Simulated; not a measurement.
Start from `BN([SiH3])[CH2][AlH2]` and change one atom or group to get `BN(C)[SiH3]`.

PBE0-D4/def2-TZVP geometries, multiplicity 1. Each molecule was computed in one conformer, which needn't be the lowest.

| property | `BN([SiH3])[CH2][AlH2]` |
| --- | --- |
| HOMO–LUMO gap (B3LYP/def2-TZVPP) / eV | 6.50 |
| HOMO–LUMO gap (ωB97M-V/def2-TZVPP) / eV | 10.92 |
| HOMO–LUMO gap (PBE0/def2-TZVPP) / eV | 6.91 |
| LUMO energy (B3LYP/def2-TZVPP) / eV | -1.01 |
| HOMO energy (ωB97M-V/def2-TZVPP) / eV | -9.95 |
| LUMO energy (PBE0/def2-TZVPP) / eV | -0.81 |

What does the change do to each property? (An estimate is asked.)

The calculation gave: 
```csv
property,`BN(C)[SiH3]`,shift
HOMO–LUMO gap (B3LYP/def2-TZVPP) / eV,7.43,0.93
HOMO–LUMO gap (ωB97M-V/def2-TZVPP) / eV,11.96,1.04
HOMO–LUMO gap (PBE0/def2-TZVPP) / eV,7.88,0.97
LUMO energy (B3LYP/def2-TZVPP) / eV,-0.36,0.65
HOMO energy (ωB97M-V/def2-TZVPP) / eV,-10.31,-0.36
LUMO energy (PBE0/def2-TZVPP) / eV,-0.14,0.67
```

With PBE0 the HOMO falls by 0.30 eV and the LUMO rises by 0.67 eV, so the gap widens by about 0.97 eV. PBE moves the HOMO by -0.30 eV and ωB97M-V by -0.36 eV.

B3LYP here is the variant with VWN-RPA as its local correlation; programs differ in this.

Positive LUMOs are unbound, so they and the gaps depend on the basis.

Wall-clock times of runs on species here (12 to 14 atoms): PBE0-D4/def2-TZVPP single point (2 runs), 4.9 to 5.5 s each on 2 to 4 threads; PBE0-D4/def2-TZVP vibrational analysis, 3.8 min on 2 threads. The processor was Arm Neoverse V1 (where recorded). Some hosts were shared, so the times are rough. The program was a development build.
